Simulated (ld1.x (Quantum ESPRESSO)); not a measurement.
# Ho: RRKJ pseudisation with PBEsol, scalar-relativistic reference atom.

* Element: Ho
* Generator: ld1.x (Quantum ESPRESSO) 7.5
* Type: norm-conserving RRKJ (Kleinman–Bylander form)
* Functional: PBEsol
* Relativity: scalar-relativistic
* Frozen core: [Xe] 4f10
* Valence charge: 3
* Reference configuration: 5d1 6s1.5 6p0.5
* Partial waves: 6p (bound): rc 4.20 bohr; 5d (bound): rc 2.35 bohr; 6s (bound): rc 2.40 bohr
* Local potential: the s channel
* Core correction: a·sin(br)/r model core, default radius (core density twice the valence density)

**Question.** Does this generation succeed?

**Answer.** No. ld1.x (Quantum ESPRESSO) 7.5 stopped with "compute_phi: phi has nodes before r_c": the RRKJ expansion in Bessel functions gave a pseudo-wave with a node inside its radius. Before that it printed "This function has    1 nodes for 0 < r <    4.243".

Cost: the calculation behind this lasted 0.16 s of wall time on one thread (processor not recorded).
